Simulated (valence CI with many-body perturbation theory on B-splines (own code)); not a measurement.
Run record, Cm62+

Calculated by valence CI with perturbative core correlation (CI+MBPT): six valence electrons over a frozen Dirac-Fock core [Ar] 3d10, a basis of 9 s, 9 p, 8 d, 6 f, 3 g, 1 h functions for each j, with the one-electron correlation potential Σ1 (screened to all orders), the two-electron term Σ2, the three-electron term Σ3, Breit, model QED; selected single and double excitations, second order for the rest, scaled by the run's own slope (own B-spline code, finite nucleus).

Command, and the settings that its task file holds:

```sh
python run_cv.py task.json out
```

```
atom Cm  Z=96  mass_number=247  rms_radius_fm=5.8153
core [Ar] 3d10
valence 4s2 4p4
avg = 1
basis = M
breit = 1
cap = 60000
capref = 1200
cscale = 1
de = 0.0
dress = 0
eps = 2e-08
extrap = 1
h = 0.27
hh = 1
l2 = 3
lcore = 6
maxit = 60
n2 = 5
natural = 1
nlev = 35
nno = [5, 5, 5, 4, 2, 1]
nroot = 26
nsp = [4, 4, 3, 2, 1, 0]
pt2 = 1
qed = 1
rpa = 1
s1 = 1
s2 = 1
s3 = 1
screen = 1
tol = 2e-05
whole = 1
```

It took 14 min on 1 thread of Intel(R) Xeon(R) Processor @ 2.30GHz, on a shared host.

Log. The first blocks belong to the next ion, which gives the ionisation energy. Fields: 2J, parity (1 odd), roots, reference size, generating configurations, candidates as configurations/state functions, variational space P, stored matrix elements, Davidson steps; e2 is the range of second-order energies in hartree. The first line gives the box (bohr), its intervals, the orbitals and the steps of their self-consistent field. Window is the range of levels sought, series limit the energy at which the first omitted orbital would enter, core excitation an estimate of the first excitation out of the core, left out the lowest levels not solved, and shifts from estimates the range by which levels moved from their first estimate, all in cm⁻¹.

```
rmax 2.4 intervals 56 orbitals 63 references ['4s2 4p4', '4s2 4p3 4d', '4s 4p5', '4s2 4p3 4f', '4s2 4p2 4d2'] scf 4 t 1.7
2J=3 par=1 roots 2 ref 38 generators 3 cand 9845/78234 P 1628/5996 nnz 5.1e+06 it 5
2J=3 par=1 roots 2 ref 38 generators 11 cand 22344/216132 P 3891/17459 nnz 3.5e+07 it 5
   second order: generators 24 cand 37537/463913 e2 -0.00013 -0.00009
reference levels 532, estimated 111, window 5215814 1/cm; series limit 21488212, core excitation 24160010
2J=4 par=0 roots 8 ref 56 generators 13 cand 42119/713504 P 2292/11998 nnz 9e+06 it 5
2J=4 par=0 roots 8 ref 56 generators 43 cand 91561/2663170 P 8166/59999 nnz 1.5e+08 it 7
   second order: generators 75 cand 127226/4628780 e2 -0.00484 -0.00082
2J=0 par=0 roots 4 ref 19 generators 14 cand 40483/186900 P 5645/11996 nnz 6.7e+06 it 5
2J=0 par=0 roots 4 ref 19 generators 28 cand 63921/436232 P 10664/28045 nnz 2.8e+07 it 5
   second order: generators 43 cand 77196/599709 e2 -0.00030 -0.00006
2J=4 par=1 roots 7 ref 62 generators 9 cand 36200/910104 P 1757/11990 nnz 1.2e+07 it 8
2J=4 par=1 roots 7 ref 62 generators 33 cand 74983/2028889 P 6207/56211 nnz 1.9e+08 it 8
   second order: generators 54 cand 96855/3613029 e2 -0.00362 -0.00118
2J=0 par=1 roots 3 ref 18 generators 9 cand 33315/219329 P 3976/12000 nnz 9.6e+06 it 5
2J=0 par=1 roots 3 ref 18 generators 20 cand 55981/405021 P 9741/35834 nnz 7.3e+07 it 6
   second order: generators 37 cand 69705/663253 e2 -0.00025 -0.00011
2J=2 par=1 roots 7 ref 47 generators 13 cand 39479/656910 P 2227/11998 nnz 1.1e+07 it 5
2J=2 par=1 roots 7 ref 47 generators 34 cand 71742/1338697 P 8113/59192 nnz 2e+08 it 7
   second order: generators 53 cand 88021/2135228 e2 -0.00155 -0.00057
2J=6 par=1 roots 5 ref 65 generators 7 cand 27603/696015 P 1751/11923 nnz 1.3e+07 it 11
2J=6 par=1 roots 5 ref 65 generators 30 cand 72575/2322874 P 5714/54886 nnz 2e+08 it 10
   second order: generators 46 cand 84042/3480360 e2 -0.00330 -0.00127
2J=8 par=1 roots 3 ref 56 generators 4 cand 18302/461205 P 1677/11961 nnz 1.3e+07 it 5
2J=8 par=1 roots 3 ref 56 generators 24 cand 69177/2224493 P 5332/53860 nnz 2.1e+08 it 6
   second order: generators 37 cand 80043/3411264 e2 -0.00164 -0.00098
2J=2 par=0 roots 4 ref 37 generators 9 cand 35443/450564 P 2259/11997 nnz 9.6e+06 it 5
2J=2 par=0 roots 4 ref 37 generators 24 cand 68016/1279213 P 8181/59989 nnz 1.9e+08 it 7
   second order: generators 50 cand 101854/2427283 e2 -0.00145 -0.00041
2J=6 par=0 roots 4 ref 45 generators 8 cand 35989/674180 P 1738/11969 nnz 1.1e+07 it 5
2J=6 par=0 roots 4 ref 45 generators 29 cand 79203/2771548 P 6180/59984 nnz 2e+08 it 7
   second order: generators 52 cand 114632/5046475 e2 -0.00379 -0.00204
2J=8 par=0 roots 5 ref 35 generators 9 cand 38829/945727 P 2105/11992 nnz 9.5e+06 it 5
2J=8 par=0 roots 5 ref 35 generators 31 cand 80011/2934186 P 7118/59954 nnz 1.8e+08 it 7
   second order: generators 54 cand 108482/4804120 e2 -0.00357 -0.00194
2J=10 par=0 roots 2 ref 15 generators 5 cand 25653/541528 P 1622/11997 nnz 1.5e+07 it 5
2J=10 par=0 roots 2 ref 15 generators 16 cand 58526/1849374 P 4980/50601 nnz 2.2e+08 it 6
   second order: generators 31 cand 84772/3446198 e2 -0.00161 -0.00090
2J=10 par=1 roots 1 ref 39 generators 2 cand 15104/315030 P 1701/12000 nnz 1.6e+07 it 5
2J=10 par=1 roots 1 ref 39 generators 12 cand 47188/1337354 P 4432/47059 nnz 2.3e+08 it 6
   second order: generators 23 cand 69020/2509861 e2 -0.00044 -0.00044
left out: unestimated 7560482, estimated 5640974, shifts from estimates -123 to 74
operators 4.6
```

The Davidson iterations converged.

The last digits are not significant, and no measured levels were compared; by estimate large intervals hold to a few tenths of a per cent, small ones and those within an open d or f shell to about a per cent. Among the levels kept, up to 680 cm⁻¹ of a level comes from second order outside the variational space, and about a tenth of that is noise between levels of different J, which matters for small intervals.

```yaml
Valence_energy: -1049.607 hartree
Ionisation_energy: "4241.8 eV (NIST: 4239 ± 15 eV (theoretical))"
Reference_configurations_for_the_orbitals: 4s2 4p4, 4s2 4p3 4d, 4s 4p5, 4s2 4p3 4f, 4s2 4p2 4d2
Radial_orbitals: 63
Box_radius: 2.37 bohr
Largest_variational_space: 59999
Lowest_levels: (4s^2 4p1/2^2 4p3/2^2) J=2 0.00, (4s^2 4p1/2^2 4p3/2^2) J=0 12.95, (4s^2 4p1/2^2 4p3/2 4d3/2) J=2 234.94, (4s^2 4p1/2^2 4p3/2 4d3/2) J=0 239.35, (4s^2 4p1/2^2 4p3/2 4d3/2) J=1 240.58, (4s^2 4p1/2^2 4p3/2 4d3/2) J=3 240.99, (4s^2 4p1/2^2 4p3/2 4d5/2) J=4 315.05, (4s^2 4p1/2^2 4p3/2 4d5/2) J=2 321.51, (4s^2 4p1/2^2 4p3/2 4d5/2) J=3 336.00, (4s^2 4p1/2^2 4p3/2 4d5/2) J=1 341.88, (4s^2 4p1/2 4p3/2^3) J=1 384.71, (4s^2 4p1/2 4p3/2^3) J=2 390.78, (4s^2 4p1/2^2 4d3/2^2) J=2 474.57, (4s^2 4p1/2^2 4d3/2^2) J=0 488.23 eV
```

Levels are named by their leading jj configuration (3d3/2^4 stands for four electrons in 3d with j = 3/2), which in mixed levels can hold well under half, so a name can repeat and another be missing.
